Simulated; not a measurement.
Reaction (formal exchange of groups at a B–Cl bond): `CB([SiH3])Cl` + fluoromethane → `CB([SiH3])CF` + HCl

Gas-phase electronic energies from the program, PBE0-D4/def2-TZVP geometries. CBS: MP2 limit from def2 TZ/QZ plus the TZ coupled-cluster correction, frozen cores. This one scheme is used for every species. DFT in def2-TZVPP. One conformer a species, not always the lowest.

```tsv
level	ΔE (eV)
r2SCAN-D4	0.97
PBE	0.97
HF/def2-QZVPP	1.04
MP2/CBS(def2)	1.04
```

Question: What does CCSD(T)/CBS give? (Best estimate.)

Answer: The calculation gave: +0.98 eV. The listed levels differ from it by -0.01, -0.01, 0.06, 0.06 eV.

Largest T1 diagnostic among the species: 0.012.

CCSD(T)/CBS has its own doubt, a few kJ/mol and more with outer-core shells, so smaller differences from it don't rank the levels.

Wall-clock times of runs on species here: CCSD(T)/def2-TZVPP single point (4 runs), 0.25 s to 3.6 min each. They ran on 2 to 4 threads of Arm Neoverse V1 (where recorded). Some shared hosts; development build.
